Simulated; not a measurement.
Gas-phase electronic energies from the program, PBE0-D4/def2-TZVP geometries. CCSD(T)/CBS adds triple-zeta CCSD(T) − MP2 to the extrapolated MP2 energy (def2 sets, frozen cores). Double bonds are as drawn, so ΔE can hold a change between cis and trans. DFT in def2-TZVPP. For Br, Ge outer-core shells are correlated without core-valence functions, which leaves a few kJ/mol of doubt a bond. Scalar relativity is left out up to krypton. Each species was taken in one conformer, which may not be the lowest.

Reaction (ligand exchange at a B–C bond): `B/C(Br)=C\F` + `O[CH2][GeH3]` → `BO[CH2][GeH3]` + `F/C=C/Br`

```
             level  ΔE (kJ/mol)  difference from CCSD(T)/CBS
            PBE-D4       -110.6                          4.2
           PBE0-D4       -110.5                          4.3
               PBE       -111.6                          3.2
              PBE0       -111.3                          3.5
    MP2/def2-TZVPP       -114.7                          0.1
SCS-MP2/def2-TZVPP       -117.1                         -2.3
   CCSD/def2-TZVPP       -117.9                         -3.1
SCS-MP2/def2-QZVPP       -116.0                         -1.2
      HF/CBS(def2)       -118.1                         -3.3
    CCSD/CBS(def2)       -115.5                         -0.7
       CCSD(T)/CBS       -114.8                            0
```

Largest T1 diagnostic among the species: 0.013.

CCSD(T)/CBS has its own doubt, a few kJ/mol and more with outer-core shells, so smaller differences from it don't rank the levels.

Wall-clock times of runs on species here (6 to 11 atoms): PBE-D4/def2-TZVPP single point (4 runs), 1.3 to 2.5 s each; MP2/def2-QZVPP single point (4 runs), 9.5 to 35 s each; PBE0-D4/def2-TZVP relaxation (4 runs), 8 to 26 s each; CCSD(T)/def2-TZVPP single point (4 runs), 31 s to 2.9 min each. They ran on 2 to 4 threads of various AMD EPYC and Arm Neoverse processors. The hosts were shared with other jobs. The program was a development build.
